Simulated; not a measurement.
The gradient vanishes at this geometry of GeHCl3.

```xyz
5

Ge     0.0000    -0.0940    -0.1437
Cl     1.7203    -0.3494     1.0698
Cl     0.0000     1.8880    -0.8979
Cl    -1.7203    -0.3494     1.0698
H      0.0000    -1.0951    -1.2820
```
Charge 0, spin multiplicity 1.

Task: A frequency calculation with frozen-core MP2/def2-TZVP, restricted as run follows. What does it show?

Result: Minimum. Modes (cm⁻¹): 147, 147, 185, 434, 468, 468 (the lowest ones).
